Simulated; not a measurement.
The structure below was handed to an optimiser as a first guess. Ga2Br4, start arrangement: two intended bridges, planar ring.

```xyz
6

Ga     0.0000     0.0000    -1.8150
Ga     0.0000     0.0000     1.8150
Br     0.0000     0.0000    -4.2350
Br     0.0000     0.0000     4.2350
Br     1.8806     0.0000     0.0000
Br    -1.8806     0.0000     0.0000
```
Charge 0, spin multiplicity 1.

The numbers are results of PBE0/def2-SVP, restricted, not measurements.

After 6 energy evaluations the energy has fallen by 0.391 eV and the network of the start is kept, and the end is planar, 6 bonds (2 Br with 1 neighbour, 2 Br with 2 neighbours, 2 Ga with 3 neighbours). The end point (D2h): saddle of order 2 or more (189i, 69i, 27i, 26i cm⁻¹; values under 40i may be noise). The lowest imaginary mode moves mainly Br6, Br5, Ga1, Ga2, Br4. The symmetry of the start probably held the run here.
Pushed off the saddle, the structure relaxes by a further 2.02 eV and now it ends as separated Br3Ga + BrGa (closest contact Ga1···Br5 4.4 Å), SMILES [Br][Ga]([Br])[Br].[Ga][Br]. No longer counted as bonds: Ga1–Br5 (2.64 → 4.44 Å), Ga1–Br6 (2.64 → 4.44 Å). The end point (C2v): no bound minimum reached, the pieces drift apart (imaginary modes left, in cm⁻¹: 12i; the symmetry of the start may hold them in an orientation that does not bind).

Final geometry:
```xyz
6

Ga     0.0000     0.0000    -3.0163
Ga     0.0000     0.0000     2.0979
Br     0.0000     0.0000    -5.3951
Br     0.0000     0.0000     4.3614
Br     1.9618     0.0000     0.9613
Br    -1.9618     0.0000     0.9613
```

Another start of this set ends 0.64 eV lower at this level ([Br][Ga]([Br])[Ga]([Br])[Br]; D2d). At the end point: Distances between the pieces and their soft modes are only loosely converged. Bonds are judged by distance (1.2 times the sum of covalent radii, 1.32 for bridging hydrogen, 1.5 where pieces are held stiffly; atoms across a flat four-ring of two O, N, S or halogen bridges, and doubly bridged s-block atoms, are not joined).
